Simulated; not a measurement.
Reaction (substitution at a C–Si bond): `CC(C)[Si]O` + `[NH2][Hf]([Cl])([Cl])[Cl]` → `CC(C)[NH][Hf]([Cl])([Cl])[Cl]` + `O[SiH]`

Computed with an electronic-structure code on PBE0-D4/def2-TZVP structures; ΔE is electronic, products minus reactants. CCSD(T)/CBS adds triple-zeta CCSD(T) − MP2 to the extrapolated MP2 energy (def2 sets, frozen cores). This one scheme is used for every species. Functionals use def2-TZVPP. def2 core potentials past Kr. For Hf outer-core shells are correlated without core-valence functions, which leaves a few kJ/mol of doubt a bond. Each species was taken in one conformer, which may not be the lowest.

`CC(C)[Si]O`:

Z-matrix (Å, degrees):
```
C
C 1 1.520
H 1 1.095 2 111.8
H 1 1.095 2 112.3 3 119.8
H 1 1.096 2 111.4 3 -118.9
C 2 1.531 1 111.9 3 56.4
Si 2 1.927 1 117.3 3 -178.1
H 2 1.103 1 108.7 3 -61.9
H 6 1.094 2 112.0 1 179.8
H 6 1.095 2 111.4 1 -59.7
H 6 1.095 2 111.2 1 59.8
O 7 1.654 2 103.0 1 -0.3
H 12 0.963 7 118.5 2 0.1
```

`[NH2][Hf]([Cl])([Cl])[Cl]`:

Z-matrix (Å, degrees):
```
Hf
Cl 1 2.336
Cl 1 2.338 2 114.1
N 1 1.995 2 106.7 3 118.5
Cl 1 2.343 2 110.4 3 -123.2
H 4 1.011 1 125.6 2 -160.4
H 4 1.011 1 125.1 2 20.8
```

`CC(C)[NH][Hf]([Cl])([Cl])[Cl]`:

Z-matrix (Å, degrees):
```
Hf
Cl 1 2.337
N 1 1.992 2 104.6
Cl 1 2.348 2 111.7 3 -118.4
Cl 1 2.348 2 111.7 3 118.3
C 1 3.177 2 124.1 3 0.7
H 1 2.599 2 84.0 3 0.3
C 6 1.520 1 122.2 2 69.9
C 6 1.518 1 82.8 2 -179.3
H 6 1.099 1 119.9 2 -72.7
H 8 1.093 6 111.2 1 -85.2
H 8 1.093 6 110.7 1 154.9
H 8 1.093 6 110.3 1 34.8
H 9 1.095 6 110.8 1 -61.6
H 9 1.094 6 111.4 1 59.9
H 9 1.091 6 110.6 1 179.4
```

`O[SiH]`:

Z-matrix (Å, degrees):
```
O
Si 1 1.657
H 1 0.961 2 114.2
H 2 1.532 1 94.4 3 180.0
```

```csv
level,ΔE (kJ/mol)
LDA (SPW92),45.8
SCS-MP2/def2-QZVPP,37.6
```

What does CCSD(T)/CBS give? (An estimate is asked.)

The calculation gave: +40.8 kJ/mol. The listed levels differ from it by 5.0, -3.2 kJ/mol.

Largest T1 diagnostic among the species: 0.016.

In def2-TZVPP, CCSD(T) changes the Hartree–Fock value by −6.1 kJ/mol (the triples alone add −1.2 kJ/mol) and MP2 changes it by −4.2 kJ/mol. From BLYP to BHLYP (50 % exact exchange), in def2-TZVPP and without D4, ΔE moves by −4.9 kJ/mol. At CCSD(T), def2-SVP lies −27.6 kJ/mol from the extrapolated value and def2-TZVPP −6.3 kJ/mol.

CCSD(T)/CBS has its own doubt, a few kJ/mol and more with outer-core shells, so smaller differences from it don't rank the levels.

Wall-clock times of runs on species here (4 to 16 atoms): PBE0-D4/def2-TZVPP single point (4 runs), 0.3 to 10 s each on 4 to 5 threads, plus one NVIDIA H100 GPU for one of the runs; CCSD(T)/def2-QZVPP single point, 8.5 s on 4 threads; PBE0-D4/def2-TZVP relaxation (4 runs), 2.1 to 56 s each on 4 to 5 threads, plus one NVIDIA H100 GPU for one of the runs; PBE0-D4/def2-TZVP vibrational analysis (4 runs), 6 s to 3.8 min each on 4 to 5 threads, plus one NVIDIA H100 GPU for one of the runs. They ran on various AMD EPYC and Arm Neoverse processors. The hosts and some GPUs were shared with other jobs. The program was a development build.
